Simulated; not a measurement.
The numbers below are computed, except where a source is named.
Task: These are the eigenvalues of the occupied orbitals of an atom or ion with whole-number occupations (eV). Level of theory: scalar-relativistic Kohn-Sham, PBEsol, spin-polarised, spherical densities, finite nucleus; Fermi nuclear charge, rms radius of each element as measured or else 0.836 A^(1/3) + 0.57 fm (a radial shooting solver on a logarithmic mesh with Libxc functionals).

| orbital | eigenvalue |
|---|---|
| 1s up | -211938.7 |
| 1s down | -211938.7 |
| 2s up | -43957.83 |
| 2s down | -43957.80 |
| 2p up | -32120.41 |
| 2p down | -32120.38 |
| 3s up | -11899.43 |
| 3s down | -11899.40 |
| 3p up | -8758.272 |
| 3p down | -8758.241 |
| 3d up | -6993.813 |
| 3d down | -6993.785 |
| 4s up | -3474.839 |
| 4s down | -3474.798 |
| 4p up | -2460.295 |
| 4p down | -2460.251 |
| 4d up | -1790.399 |
| 4d down | -1790.352 |
| 4f up | -1187.454 |
| 4f down | -1187.409 |
| 5s up | -947.1873 |
| 5s down | -947.1180 |
| 5p up | -605.9034 |
| 5p down | -605.8298 |
| 5d up | -358.2757 |
| 5d down | -358.1820 |
| 6s up | -199.5808 |
| 6s down | -199.4166 |
| 5f up | -134.2862 |
| 5f down | -134.1684 |
| 6p up | -102.8867 |
| 6p down | -102.6480 |
| 6d up | -34.7762 |
| 6d down | -34.0660 |
| 7s up | -29.5412 |
| 7p up | -11.8438 |
| 7p down | -10.1145 |
| 6f up | -0.4571 |

Which element is it, and in what charge state? The configuration may be excited. Open shells, if any, are filled with parallel spins first.

Result: Z = 116, livermorium, charge 0: Lv in [Rn] 5f14 6d10 7s1 7p4 6f1. The list shows which subshells hold electrons but not how many an open one holds; the 1s level, -7788.6 hartree, gives Z - s = 124.8 by -(Z - s)^2/2, which with screening and relativity narrows Z to a few neighbours, and the depths of the outer levels then fix element, charge and occupations together.

Timing: the run behind this took 0.83 s of wall time on one thread (processor not recorded).
